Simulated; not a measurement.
Results of a calculation; reference values are marked as such.
Am V, 91 electrons, occupied as [Rn] 5f5. Level of theory: non-relativistic Kohn-Sham, TPSS, spin-polarised, spherical densities, point nucleus; open shells are filled with parallel spins first (spin-orbit coupling, left out, can overturn this in heavy ions); meta-GGA in the generalised Kohn-Sham scheme; relativity is left out, which matters for an element this heavy (a radial shooting solver on a logarithmic mesh with Libxc functionals). Some entries of the table are withheld. Estimate them.

orbital,occ.,eigenvalue (eV),<1/r> (bohr^-1),<r> (bohr)
1s down,1,-107481.0,94.46,0.01591
1s up,1,-107481.0,94.46,0.01591
2s up,1,-18795.74,22.43,0.06651
2s down,1,-18795.72,22.43,0.06651
2p up,3,-18201.66,22.47,0.05608
2p down,3,-18201.64,22.47,0.05608
3s up,1,-4819.547,8.858,0.1652
3s down,1,-4818.703,8.859,0.1652
3p up,3,-4527.762,8.822,0.1565
3p down,3,-4526.994,8.823,0.1565
3d up,5,-3984.560,8.775,0.1355
3d down,5,-3983.999,8.776,0.1355
4s up,1,-1269.306,4.039,0.3503
4s down,1,-1269.105,4.039,0.3502
4p up,3,-1132.948,3.963,0.3492
4p down,3,-1132.699,3.962,0.3492
4d up,5,-879.0475,3.816,0.3442
4d down,5,-878.6704,3.816,0.3442
4f up,7,-526.8409,3.591,0.3286
4f down,7,-526.1386,3.591,0.3285
5s up,1,-311.9682,1.890,0.7171
5s down,1,-309.1330,1.896,0.7153
5p up,3,-258.1311,1.802,0.7449
5p down,3,-255.0532,1.809,0.7430
5d up,5,-163.4415,(1),0.8191
5d down,5,-159.9158,(2),0.8172
6s up,1,-76.4059,0.8350,1.546
6s down,1,-74.2323,0.8201,1.568
6p up,3,(3),(4),1.695
6p down,3,(5),(6),1.722
5f up,5,-53.8468,1.186,1.095
5f down,0,-50.2046,1.175,1.112

Answer. 
(1) 5d up <1/r> (bohr^-1): 1.610
(2) 5d down <1/r> (bohr^-1): 1.616
(3) 6p up eigenvalue (eV): -60.2355
(4) 6p up <1/r> (bohr^-1): 0.7563
(5) 6p down eigenvalue (eV): -58.4857
(6) 6p down <1/r> (bohr^-1): 0.7410

Time and hardware: the calculation behind this took 0.28 s (wall time) on one thread (processor not recorded).
